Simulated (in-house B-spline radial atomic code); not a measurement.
**The flerovium ion Fl²⁺: [Rn] 5f14 6d10 7s2**

Method: Dirac-Kohn-Sham relativistic LDA, spherical fractional occupations, Fermi nucleus of rms radius 6.10357 fm. Calculated with a radial B-spline atomic code at the basis-set limit.

Screening seen three ways: the hydrogenic charge with the same mean radius, Z_r = [3n² - l(l+1)]/(2<r>), the one with the same energy, Z_e = n√(-2ε), and Slater's rules. Values are occupation-weighted means over j. An effective charge above Z reflects the relativistic contraction of the inner shells.

```tsv
shell	electrons	ε (eV)	<r> (bohr)	Z_r	Z_e	Slater
1s	2	-199070	0.009552	157.03	120.96	113.70
2s	2	-40826	0.03912	153.36	109.56	109.85
2p	6	-32011	0.03929	127.24	97.01	109.85
3s	2	-11008	0.1039	129.91	85.33	102.75
3p	6	-8614.6	0.112	111.58	75.49	102.75
3d	10	-6599.9	0.1061	98.93	66.07	92.85
4s	2	-3184.7	0.2229	107.67	61.20	86.25
4p	6	-2395.2	0.2476	92.91	53.07	86.25
4d	10	-1664.1	0.2602	80.71	44.24	74.85
4f	14	-1089.5	0.2467	72.96	35.79	63.45
5s	2	-853.72	0.4392	85.38	39.61	56.35
5p	6	-584.04	0.5026	72.62	32.76	56.35
5d	10	-323.11	0.5742	60.08	24.37	42.85
6s	2	-175.9	0.8891	60.73	21.57	24.35
5f	14	-113.52	0.6755	46.63	14.44	31.45
6p	6	-100.37	1.093	48.50	16.30	24.35
6d	10	-33.163	1.532	33.28	9.37	10.85
7s	2	-30.627	2.103	34.95	10.50	6.35
```

The least bound orbital is 7s1/2 at -30.63 eV, and it is also the most diffuse (<r> = 2.103 bohr).

Spin-orbit splittings of the orbital energies (j = l + 1/2 above j = l - 1/2 when positive): 2p 11760 eV, 3p 2858 eV, 3d 481.2 eV, 4p 820.2 eV, 4d 130.8 eV, 4f 38.92 eV, 5p 239.1 eV, 5d 33.67 eV, 5f 7.377 eV, 6p 51.97 eV, 6d 4.417 eV.

Time and hardware: the run behind this took 2 s on one thread (processor not recorded).
